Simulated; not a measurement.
Reactions of C$_{2}$H$_{7}$GaSi, SMILES `[SiH3][CH]1[CH2][GaH]1`.

Calculated with an electronic-structure code (gas phase, PBE0-D4/def2-TZVP geometries, no zero-point term in ΔE). CCSD(T)/CBS adds triple-zeta CCSD(T) − MP2 to the extrapolated MP2 energy (def2 sets, frozen cores). This one scheme is used for every species, atoms too. DFT in def2-TZVPP. No spin–orbit coupling; open shells (•) take unrestricted orbitals. Spin–orbit coupling would lower the free atoms: a little for C, Si; clearly for Ga. def2 core potentials past Kr. Bonds to Ga, Ge, Sn are less sure, by a few kJ/mol each and by 10 to 20 or more in all where they break to atoms, as the def2 sets lack core-valence functions. Scalar relativity is left out up to krypton. Each species was taken in one conformer, which may not be the lowest.

```json
{"reaction": "`[SiH3][CH]1[CH2][GaH]1` + GeH₄ → `[GeH3][CH]1[CH2][GaH]1` + SiH₄", "MP2/CBS(def2) (kJ/mol)": "10", "PBE0-D4 (kJ/mol)": "19", "CCSD/CBS(def2) (kJ/mol)": "11", "CCSD(T)/CBS(def2) (kJ/mol)": "11"}
{"reaction": "`[SiH3][CH]1[CH2][GaH]1` + `CNB(C)C` → `CB(C)N[SiH3]` + `C[CH]1[CH2][GaH]1`", "MP2/CBS(def2) (kJ/mol)": "-34", "PBE0-D4 (kJ/mol)": "-8", "CCSD/CBS(def2) (kJ/mol)": "-24", "CCSD(T)/CBS(def2) (kJ/mol)": "-16"}
{"reaction": "`[SiH3][CH]1[CH2][GaH]1` + `[OH][SnH]([F])[F]` → `[OH][Sn]([F])([F])[SiH3]` + `[CH2]1[CH2][GaH]1`", "MP2/CBS(def2) (kJ/mol)": "3", "PBE0-D4 (kJ/mol)": "11", "CCSD/CBS(def2) (kJ/mol)": "8", "CCSD(T)/CBS(def2) (kJ/mol)": "15"}
{"reaction": "`[SiH3][CH]1[CH2][GaH]1` → 2 C• + Ga• + 7 H• + Si•", "MP2/CBS(def2) (kJ/mol)": "3586", "PBE0-D4 (kJ/mol)": "3567", "CCSD/CBS(def2) (kJ/mol)": "3523", "CCSD(T)/CBS(def2) (kJ/mol)": "3577"}
{"reaction": "`[SiH3][CH]1[CH2][GaH]1` + `[SiH3]C1=CN1` → `[SiH3]C1=CN1[SiH3]` + `[CH2]1[CH2][GaH]1`", "MP2/CBS(def2) (kJ/mol)": "17", "PBE0-D4 (kJ/mol)": "38", "CCSD/CBS(def2) (kJ/mol)": "29", "CCSD(T)/CBS(def2) (kJ/mol)": "35"}
```

Largest T1 diagnostic: 0.017, for `[SiH3][CH]1[CH2][GaH]1`.

Wall-clock times of runs on species here (5 to 15 atoms): PBE0-D4/def2-TZVPP single point (12 runs), 0.45 to 5.5 s each; PBE0-D4/def2-TZVP relaxation (12 runs), 2 to 67 s each; PBE0-D4/def2-TZVP vibrational analysis (9 runs), 9 s to 4.8 min each; CCSD(T)/def2-TZVPP single point (12 runs), 1 s to 15 min each. They ran on 2 to 4 threads of various AMD EPYC and Arm Neoverse processors (where recorded). Some hosts were shared, and the program was a development build.
